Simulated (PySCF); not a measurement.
Can point charges reproduce the dipole moment of `NCc1ccccc1`?

Coordinates (GFN2-xTB, Å) and charges (e) from the PBE0/pcSseg-1 density (PySCF):

| atom | x | y | z | Mulliken | IAO | Hirshfeld | ESP-fitted |
| --- | --- | --- | --- | --- | --- | --- | --- |
| N1 | 2.642 | -0.253 | 0.492 | -0.4401 | -0.5659 | -0.2437 | -1.0069 |
| C2 | 1.762 | 0.810 | 0.018 | +0.0476 | -0.1517 | -0.0272 | +0.3861 |
| C3 | 0.316 | 0.384 | -0.073 | -0.2900 | -0.0120 | -0.0023 | -0.1971 |
| C4 | -0.173 | -0.211 | -1.229 | -0.0321 | -0.1636 | -0.0554 | -0.1345 |
| C5 | -1.478 | -0.668 | -1.289 | -0.0742 | -0.1484 | -0.0498 | -0.1561 |
| C6 | -2.309 | -0.539 | -0.190 | -0.0798 | -0.1579 | -0.0531 | -0.0585 |
| C7 | -1.830 | 0.046 | 0.969 | -0.0745 | -0.1484 | -0.0498 | -0.1650 |
| C8 | -0.525 | 0.502 | 1.027 | -0.0323 | -0.1637 | -0.0554 | -0.1439 |
| H9 | 2.585 | -1.052 | -0.132 | +0.1679 | +0.2407 | +0.1043 | +0.3825 |
| H10 | 2.342 | -0.565 | 1.411 | +0.1679 | +0.2407 | +0.1042 | +0.3831 |
| H11 | 2.127 | 1.122 | -0.964 | +0.1212 | +0.1431 | +0.0437 | +0.0167 |
| H12 | 1.865 | 1.651 | 0.709 | +0.1212 | +0.1431 | +0.0436 | +0.0174 |
| H13 | 0.473 | -0.311 | -2.091 | +0.0646 | +0.1438 | +0.0462 | +0.1487 |
| H14 | -1.846 | -1.124 | -2.196 | +0.0897 | +0.1521 | +0.0496 | +0.1298 |
| H15 | -3.330 | -0.891 | -0.237 | +0.0886 | +0.1522 | +0.0492 | +0.1094 |
| H16 | -2.474 | 0.149 | 1.830 | +0.0897 | +0.1521 | +0.0496 | +0.1344 |
| H17 | -0.155 | 0.961 | 1.934 | +0.0647 | +0.1438 | +0.0463 | +0.1538 |

Problem. Form Σ q r in debye for every column and set it beside the full dipole.

Solution. The full density gives (-1.08, -0.59, 0.02) D, 1.23 D in size; dipole vectors point from the negative to the positive end.

```
    scheme     μx     μy     μz  size (D)  share of the full size (%)  angle to the full dipole (°)
  Mulliken  -0.33   0.28  -0.14      0.46                          37                            71
       IAO  -0.76  -0.18  -0.06      0.78                          64                            16
 Hirshfeld  -0.20  -0.13   0.01      0.24                          20                             4
ESP-fitted  -1.02  -0.56   0.02      1.16                          95                             0
```

Problem. Which set comes closest?

Solution. Length of the difference vector: ESP-fitted 0.07 D, IAO 0.53 D, Hirshfeld 0.99 D, Mulliken 1.16 D. Closest: ESP-fitted. ESP charges are fitted to the potential around the molecule, whose slowest-falling term is the dipole's. 

Problem. What is left for the Hirshfeld atoms' own dipoles?

Solution. The shares of the density sum to the whole, so what Σ q r misses lies in dipoles about the nuclei. The atomic dipoles sum to (-1.08, -0.59, 0.02) − (-0.20, -0.13, 0.01) = (-0.88, -0.46, 0.01) D, 0.99 D in size.

Problem. With the origin at the mean of the coordinates, (0.000, 0.001, -0.001) Å, which are the largest single terms, by size, of the Mulliken dipole along the direction of the full one?

Solution. N1 +4.62, H15 +1.42, H10 -1.42, H9 -1.42, H12 -1.41 D; all 17 atoms together +0.15 D. The single terms depend on the origin, their sum doesn't.

Problem. Give the size of the full dipole in other units.

Solution. 1.23 D = 0.483 au = 0.256 e·Å = 4.10 × 10⁻³⁰ C·m.

The structure is a single GFN2-xTB conformer in the gas phase; no vibrational or solvent corrections.

The run behind these numbers computed NMR shieldings as well. Hardware: an Arm Neoverse V1 with one thread, no GPU, shared host. Cost: 35 s.

The values belong to the conformer `[NH2:1][CH2:2][c:3]1[cH:4][cH:5][cH:6][cH:7][cH:8]1`: N1–C2–C3–C4 -88°, H–N1–C2–C3 59°, H–N1–C2–C3 -59°.
